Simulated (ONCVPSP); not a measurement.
## Logarithmic derivatives: Md, ONCV

ONCVPSP 4.0.1 input, shortened (lines: element, Z, core and valence counts, functional; n l f; lmax; l rc ep ncon nbas qcut; lloc lpopt rc5 dvloc0; l nproj debl; icmod fcfact rcfact), PBEsol, scalar-relativistic:

```
  Md 101.00   13    5  -116133      upf
    1    0    2.00
    2    0    2.00
    2    1    6.00
    3    0    2.00
    3    1    6.00
    3    2   10.00
    4    0    2.00
    4    1    6.00
    4    2   10.00
    4    3   14.00
    5    0    2.00
    5    1    6.00
    5    2   10.00
    5    3   13.00
    6    0    2.00
    6    1    6.00
    6    2    0.50
    7    0    1.50
    3
    0    2.30    0.00    3    6    6.40
    1    1.65    0.00    4    8    4.90
    2    4.00    0.00    4    9    3.30
    3    1.00    0.00    3    6   10.40
    4    5    0.70    2.00
    0    2    1.50
    1    3    2.60
    2    2    3.90
    3    2    3.80
    3    4.25    1.40
```

The phase is arctan(r·R′/R) of the radial function R(r), unwrapped; energies in Ha, scanned from -4 to 5 Ha. A pole is an energy at which the radial function vanishes at the test radius. The pseudo phase is shifted by a multiple of π to meet the all-electron one at the reference energy, and phase errors are pseudo minus all-electron; the curves can meet again beyond the range given. Levels narrower than the energy grid can be missing from the lists of poles.

A narrow feature of the pseudo curve, probably an extra level, lies near 0.10 Ha in the s channel; the grid steps over it, so the window and error are not given (n/a).

**Question.** For each channel, where are the poles, and over which energies does the pseudopotential scatter like the atom?

**Answer.**

| channel | radius (bohr) | reference energy (Ha) | poles, all-electron | poles, pseudo | unbroken range about the reference energy with phases within 0.05 rad | phase error 1 Ha above the reference energy (rad) |
| --- | --- | --- | --- | --- | --- | --- |
| s | 2.34 | -0.16 | -2.20, 2.69 | -2.20, 2.74 | n/a | n/a |
| p | 1.67 | -0.94 | 1.19 | 1.19 | the whole range | -0.000 |
| d | 4.05 | -0.02 | 0.14, 1.41, 3.57 | 0.19, 3.52, 4.92 | -0.1 to 0.1 | +2.433 |
| f | 1.02 | -0.20 | 4.13 | 4.13 | the whole range | -0.000 |

Note: ghosts flagged at negative energy: s at -850.7 eV, p at -308.3 eV, d at -268.2 eV; GHOST(+) flagged for s at 3.4 eV, d at 143.7 eV. A true bound ghost makes a file unfit for plane-wave use.

Phases in the d channel:

```
E (Ha)  all-electron  pseudo
 -3.98         1.475   1.476
 -3.74         1.471   1.472
 -3.50         1.468   1.469
 -3.26         1.464   1.465
 -3.02         1.459   1.460
 -2.78         1.454   1.455
 -2.54         1.448   1.450
 -2.30         1.440   1.443
 -2.06         1.432   1.435
 -1.82         1.422   1.426
 -1.58         1.409   1.414
 -1.34         1.392   1.400
 -1.10         1.369   1.380
 -0.86         1.336   1.351
 -0.62         1.279   1.304
 -0.38         1.152   1.196
 -0.14         0.434   0.540
  0.10        -1.494  -1.453
  0.34        -1.893  -1.674
  0.58        -3.314  -1.792
  0.82        -4.406  -1.940
  1.06        -4.595  -2.267
  1.30        -4.681  -3.249
  1.54        -4.745  -4.117
  1.78        -4.816  -4.391
  2.02        -4.950  -4.508
  2.26        -5.678  -4.572
  2.50        -7.465  -4.614
  2.74        -7.692  -4.644
  2.98        -7.768  -4.668
  3.22        -7.810  -4.688
  3.46        -7.841  -4.708
  3.70        -7.868  -4.728
  3.94        -7.897  -4.755
  4.18        -7.934  -4.809
  4.42        -7.997  -5.389
  4.66        -8.168  -7.767
  4.90        -9.684  -7.850
```

Time and hardware: the ONCVPSP run behind this took 6.9 s (wall time) on one thread (processor not recorded).
